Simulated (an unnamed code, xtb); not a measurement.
One start relaxed at several levels (xtb for GFN2-xTB, else the unnamed code in def2-TZVP; the unnamed code runs unrestricted): TiCl2(OSiH3) (intended: SMILES [SiH3][O][Ti]([Cl])[Cl]), flat 2D drawing taken as the geometry.

```xyz
8

Ti    -0.1964     1.3399    -1.1850
Cl    -1.1927     2.7047    -2.0351
Cl     1.5990     1.0249    -1.6904
O     -0.9954     0.2902     0.1705
Si     0.0008    -1.0746     1.0206
H      0.7768    -2.1376     1.6827
H     -1.1620    -1.4040     1.8546
H      1.1700    -0.7435     0.1820
```
Charge 0, spin multiplicity 2.

The start has about Cs symmetry, which a relaxation tends to keep; saddle points are then followed down their imaginary modes, and whether a run stops on one can hang on numerical noise. Bonds are judged by distance (1.2 times the sum of covalent radii, 1.32 for bridging hydrogen, 1.5 where pieces are held stiffly; atoms across a flat four-ring of two O, N, S or halogen bridges, and doubly bridged s-block atoms, are not joined).

The multiplicity alone is fixed; the levels may sit in different spatial states.

```json
[
 {"level": "GFN2-xTB", "first stationary point": "minimum", "lowering from it (kcal/mol)": "0.0", "final structure": "formed Ti–Si (bonds: 2 Cl–Ti, 3 H–Si, 1 O–Si, 1 O–Ti, 1 Si–Ti)", "point group": "Cs", "Cl–Ti bonds (Å)": "2.121", "O–Si bonds (Å)": "1.622", "O–Ti bonds (Å)": "1.728", "lowest mode (cm⁻¹)": "37", "rough cost (core-s, shared machine)": "-"},
 {"level": "PBE", "first stationary point": "saddle of order 3, 1073i, 100i, 64i cm⁻¹", "lowering from it (kcal/mol)": "63.8", "final structure": "same bonds", "point group": "Cs", "Cl–Ti bonds (Å)": "2.215", "O–Si bonds (Å)": "1.670", "O–Ti bonds (Å)": "1.788", "lowest mode (cm⁻¹)": "7i", "rough cost (core-s, shared machine)": "1000"},
 {"level": "PBE0", "first stationary point": "saddle of order 2, 1101i, 90i cm⁻¹", "lowering from it (kcal/mol)": "67.2", "final structure": "same bonds", "point group": "Cs", "Cl–Ti bonds (Å)": "2.211", "O–Si bonds (Å)": "1.652", "O–Ti bonds (Å)": "1.777", "lowest mode (cm⁻¹)": "6i", "rough cost (core-s, shared machine)": "3000"}
]
```

The multiplicity was held at 2; other spin states were not compared, and one may lie lower.
GFN2-xTB: The intended structure (SMILES [SiH3][O][Ti]([Cl])[Cl]) lies 1.18 kcal/mol higher at this level.
GFN2-xTB: The run left the plane of its flat start without a push: numerical noise or an electronic solution of lower symmetry broke it.
GFN2-xTB: This xTB method has no spin polarisation; the multiplicity only sets the occupations.
PBE, PBE0: At the end point <S²> = 0.75.
